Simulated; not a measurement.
The same hydrolysis along the group Mg, Zn, Cd.

Gas-phase electronic energies from the program, PBE0-D4/def2-TZVP geometries. CCSD(T)/CBS adds triple-zeta CCSD(T) − MP2 to the extrapolated MP2 energy (def2 sets, frozen cores). This one scheme is used for every species. Functionals use def2-TZVPP. Elements past krypton have def2 core potentials. For Cd, Mg outer-core shells are correlated without core-valence functions, which leaves a few kJ/mol of doubt a bond. Scalar relativity is left out up to krypton. One conformer a species, not always the lowest.

```csv
reaction,HF/CBS(def2) (kJ/mol),LDA (SPW92) (kJ/mol),B2PLYP (kJ/mol),PBE0-D4 (kJ/mol),CCSD(T)/CBS(def2) (kJ/mol)
`C[O][Mg][NH2]` + H₂O → `[NH2][Mg][OH]` + CH₃OH,-1,0,-2,0,2
`C[O][Zn][NH2]` + H₂O → `[NH2][Zn][OH]` + CH₃OH,-10,-9,-10,-9,-8
`C[O][Cd][NH2]` + H₂O → `[NH2][Cd][OH]` + CH₃OH,-10,-8,-9,-8,-8
```

Largest T1 diagnostic: 0.017, for `[NH2][Zn][OH]`.

Wall times of runs on species here: PBE0-D4/def2-TZVP vibrational analysis (8 runs), 0.8 to 92 s each. They ran on 2 to 4 threads of various AMD EPYC and Arm Neoverse processors (where recorded). Some shared hosts; development build.
